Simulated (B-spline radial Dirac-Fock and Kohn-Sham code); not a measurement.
Cross section and asymmetry of the 5d3/2 subshell of Cm³⁺

System: the Cm³⁺ ion, configuration 1s2 2s2 2p6 3s2 3p6 3d10 4s2 4p6 4d10 4f14 5s2 5p6 5d10 5f6 6s2 6p6 7p1 (an excited configuration). The computed 5d3/2 threshold is 172.7 eV; without correlation, outer thresholds are uncertain by 1 to 2 eV. With an open shell the threshold is an average over the terms of the final ion.

Input file task.json (cfg lists n, l and occupation; rrms is the nuclear radius in fm):

```json
{"items": [{
  "Z": 96,
  "q": 3,
  "cfg": [[1, 0, 2], [2, 0, 2], [2, 1, 6], [3, 0, 2], [3, 1, 6], [3, 2, 10], [4, 0, 2], [4, 1, 6], [4, 2, 10], [4, 3, 14], [5, 0, 2], [5, 1, 6], [5, 2, 10], [5, 3, 6], [6, 0, 2], [6, 1, 6], [7, 1, 1]],
  "A": 247,
  "rrms": 5.8153,
  "do": ["binding", "quiet", "photo", "scan"],
  "hv": [21.22, 53.5, 60, 100, 111.0, 132.0, 169.0, 1650.0, 2190.0, 2984.4, 4000, 5414.7, 64700.0, 80000, 100000, 103000.0]
}]}
```

Run with: `python xray_run.py task.json out`

These are calculated numbers from a radial B-spline solver; the model is independent-particle photoionisation in a Dirac-Hartree-Slater potential with a Latter tail, all multipoles, thresholds from Dirac-Fock ΔSCF. Interchannel coupling and autoionising resonances are not included, so magnitudes near threshold are approximate.

```csv
kinetic energy (eV),σ (Mb),β
1.5,0.994,-0.19
2.3,0.973,-0.08
3.7,0.940,0.07
5.7,0.890,0.26
9.0,0.814,0.51
14.0,0.709,0.79
21.9,0.569,1.11
34.2,0.413,1.40
53.5,0.270,1.52
83.7,0.160,1.15
130.9,0.102,-0.03
204.6,0.0886,-0.85
319.9,0.0917,-0.55
```

The cross section has a minimum of 0.089 Mb near 205 eV kinetic energy, a Cooper minimum, where a dipole matrix element changes sign; it needs a radial node in the bound orbital. It is largest at the lowest energy, 0.994 Mb. β ranges from -0.85 (at 204.6 eV) to 1.52.
